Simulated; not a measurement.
`[NH2][AlH][CH]=O` + `CCN` → `CC(N)C=O` + `[NH2][AlH2]`  (formal exchange of groups at a C–Al bond)

Gas-phase electronic energies from the program, PBE0-D4/def2-TZVP geometries. CBS: MP2 limit from def2 TZ/QZ plus the TZ coupled-cluster correction, frozen cores. This one scheme is used for every species. DFT in def2-TZVPP. B3LYP here is the variant with VWN-RPA as its local correlation; programs differ in this. HSE06 is defined as in plane-wave codes. Each species was taken in one conformer, which may not be the lowest.

(1) Is it downhill or uphill in electronic energy at CCSD(T)/CBS, and by how much? (An estimate is asked.)

(2) What do these levels give: B3LYP-D4, HSE06-D4, BLYP, B3LYP, RPA@PBE/def2-TZVPP, CCSD/CBS(def2)? (An estimate is asked.)

Largest T1 diagnostic among the species: 0.015.

## Answers

(1) Computed: Downhill: ΔE = -17.5 kJ/mol.

(2) The calculation gave: B3LYP-D4 -14.4, HSE06-D4 -19.1, BLYP -5.0, B3LYP -11.2, RPA@PBE/def2-TZVPP -15.9, CCSD/CBS(def2) -17.6 kJ/mol.

Leaving LDA and LC-ωPBE aside and taking each functional with its dispersion term where it has one, the values, not all of them listed here, spread over 18.3 kJ/mol, from B97M-V to BLYP-D4. LDA lies −16.5 kJ/mol from PBE without D4. At CCSD(T), def2-SVP lies −8.8 kJ/mol from the extrapolated value and def2-TZVPP −2.0 kJ/mol.

Wall times of runs on species here (6 to 12 atoms): BLYP-D4/def2-TZVPP single point (4 runs), 0.95 to 1.9 s each; PBE0-D4/def2-TZVP vibrational analysis (4 runs), 46 to 96 s each. They ran on 2 to 4 threads of Arm Neoverse V1 or Intel Xeon 6975P-C (where recorded). Some hosts were shared with other jobs. The program was a development build.
